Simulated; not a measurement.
Exchange energies: the exact (Fock) value of the Kohn-Sham orbitals and density-functional approximations, as 100 (|E| - |E exact|)/|E exact|, negative where the magnitude is too small. Species: As3+ [Ar] 3d10 4s2; Ar [Ar]; S+ [Ne] 3s2 3p3; Tl2+ [Xe] 4f14 5d10 6s1. All-electron calculation, non-relativistic Kohn-Sham, PBE, spin-polarised, spherical densities, point nucleus. Program: a radial shooting solver on a logarithmic mesh with Libxc functionals. Every spin shell is full or empty, so the densities are truly spherical. Functionals are evaluated on that one density, not self-consistently.

| functional | As3+ | Ar | S+ | Tl2+ |
|---|---|---|---|---|
| exact (hartree) | -80.4798 | -30.1460 | -24.7588 | -351.707 |
| LDA | -5.63 | -7.61 | -7.97 | -3.78 |
| PBEsol | -2.47 | -3.37 | -3.50 | -1.79 |
| revPBE | -0.06 | -0.18 | -0.13 | -0.26 |
| OPTX | +0.95 | +0.08 | +0.05 | +1.91 |
| SOGGA | -2.49 | -3.41 | -3.54 | -1.80 |
| TPSS | +0.07 | +0.17 | +0.21 | -0.43 |
| Tao-Mo | -0.51 | -0.20 | -0.13 | -0.83 |
| MVS | +0.10 | -0.16 | -0.21 | +0.08 |

Timing: 4 timed runs behind this took 0.19 to 0.42 s of wall time each, on one thread (processor not recorded).
